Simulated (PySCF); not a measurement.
A mixed set of molecules. Theory: TDDFT PBE0/def2-SVPD, vertical, gas phase, core orbitals frozen in the response (PySCF 2.14.0, density-fitted response routines). Geometries: GFN2-xTB; one conformer of each isolated species. Triplets are in the Tamm–Dancoff approximation. 'Strongest' means the level of largest summed f among the lowest 8 singlets; it needn't be the same kind of state in each.

Task: Rank by computed energy of the strongest computed level, highest first.
A. `CCC1=NC[C@H](F)C1`
B. `[SiH3]c1nnsc1[SiH3]`
C. `[H]/N=C1\CCCC[C@@H]1F`
D. `FC1C[P@H](=S)CC=1`
E. `[SiH]([SiH3])([SiH3])P`

Result: A (7.64 eV), C (7.41 eV), E (7.08 eV), D (6.49 eV), B (5.70 eV).

```json
{"SMILES": "CCC1=NC[C@H](F)C1", "strongest (eV)": "7.64", "S1 (eV)": "5.59", "LUMO (eV)": "0.13", "α (au)": "76.2", "f (strongest)": "0.16", "HOMO (eV)": "-7.40", "S1 mainly": "H→L (98%)"}
{"SMILES": "[H]/N=C1\\CCCC[C@@H]1F", "strongest (eV)": "7.41", "S1 (eV)": "5.15", "LUMO (eV)": "-0.29", "α (au)": "75.8", "f (strongest)": "0.06", "HOMO (eV)": "-7.41", "S1 mainly": "H→L (98%)"}
{"SMILES": "[SiH3][SiH]([SiH3])P", "strongest (eV)": "7.08", "S1 (eV)": "5.60", "LUMO (eV)": "-0.67", "α (au)": "119.3", "f (strongest)": "0.21", "HOMO (eV)": "-7.32", "S1 mainly": "H→L (97%)"}
{"SMILES": "FC1=CC[P@@H](=S)C1", "strongest (eV)": "6.49", "S1 (eV)": "5.38", "LUMO (eV)": "-0.39", "α (au)": "90.6", "f (strongest)": "0.04", "HOMO (eV)": "-6.88", "S1 mainly": "H→L (71%)"}
{"SMILES": "[SiH3]c1nnsc1[SiH3]", "strongest (eV)": "5.70", "S1 (eV)": "3.85", "LUMO (eV)": "-2.04", "α (au)": "106.8", "f (strongest)": "0.10", "HOMO (eV)": "-7.54", "S1 mainly": "H→L (98%)"}
```

H and L stand for HOMO and LUMO.

Timing: 5 timed runs behind this (TDDFT PBE0/def2-SVPD; inputs of 13 to 18 atoms) took 15 s to 1.7 min of wall time each (median 41 s), on one thread of various Arm Neoverse processors (where recorded). Some hosts were shared with other jobs.
